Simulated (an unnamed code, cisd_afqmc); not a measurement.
Species: H$_{5}$BO, charge 0, singlet. H5BO (SMILES B.O).
B3LYP-D3(BJ)/def2-TZVP minimum from the unnamed code:
```
B
H 1 1.1992
H 1 1.1992 2 116.33
H 1 1.2046 2 115.76 3 140.99
O 1 1.7289 2 101.21 4 110.40
H 5 0.9663 1 109.03 2 -178.44
H 5 0.9663 6 107.34 1 -117.97
```

Total energies in cc-pVDZ, 14 correlated electrons, 2 frozen orbitals. Radicals and triplets start from unrestricted determinants; spin-orbit coupling is neglected. Cores are frozen in correlated methods. No relativity. The Monte Carlo rows (phaseless AFQMC, CISD trial, step 0.005/hartree) carry one-sigma bars that omit the constraint's bias. Outlying blocks are dropped, and bars are widened where a walk drifts. Over all cases where full CI ran beside it in this data, AFQMC minus full CI had a median of +0.1 mEh and passed +0.4 mEh in a tenth of the cases.

```csv
method,program,energy (Eh),minus CCSDT(Q) (mEh)
HF,unnamed code,-102.43221,348.98
MP2,unnamed code,-102.74312,38.08
CCSD,unnamed code,-102.77360,7.59
CCSD(T),unnamed code,-102.78008,1.12
CCSDT(Q),unnamed code,-102.78120,0.00
AFQMC/CISD,cisd_afqmc,-102.7804 ± 0.0003,0.8 ± 0.3
```

Rough core times of the unnamed code's runs on a shared machine: CCSD(T) under 20 s, CCSDT(Q) 50 s.
